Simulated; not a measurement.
Reactions of `[SiH3]BS[SiH3]`.

Program: an electronic-structure code. Geometries: PBE0-D4/def2-TZVP. ΔE: electronic, gas phase. CBS: MP2 limit from def2 TZ/QZ plus the TZ coupled-cluster correction, frozen cores. This one scheme is used for every species. One conformer a species, not always the lowest.

Q: Order these by ΔE at CCSD(T)/CBS, lowest first. (Estimate.)
A. `[SiH3]BS[SiH3]` + `BB1CC1` → `[SiH3]BB1CC1` + `BS[SiH3]`
B. `[SiH3]BS[SiH3]` + `COB(O)Cl` → `OB(Cl)O[SiH3]` + `CBS[SiH3]`
C. `[SiH3]BS[SiH3]` + `NBO` → `NBO[SiH3]` + `BS[SiH3]`
D. `[SiH3]BS[SiH3]` + `CC[SiH2]O` → `CC[SiH2][SiH3]` + `OBS[SiH3]`
E. `[SiH3]BS[SiH3]` + `BOC(C)F` → `BOC(F)B[SiH3]` + `CS[SiH3]`
F. `[SiH3]BS[SiH3]` + `CBN[SiH3]` → `CBN([SiH3])[SiH3]` + `BS[SiH3]`

A: B (-202.8 kJ/mol), C (-99.5 kJ/mol), F (-49.3 kJ/mol), D (-40.3 kJ/mol), A (-11.0 kJ/mol), E (+158.8 kJ/mol).

Largest T1 diagnostic: 0.016, for `[SiH3]BB1CC1`.

Wall-clock times of runs on species here: PBE0-D4/def2-TZVP vibrational analysis (13 runs), 39 s to 3.5 min each. They ran on 2 to 4 threads of various AMD EPYC, Arm Neoverse and Intel Xeon processors (where recorded), plus one NVIDIA H100 GPU for one of the runs. Some shared hosts and GPUs; development build.
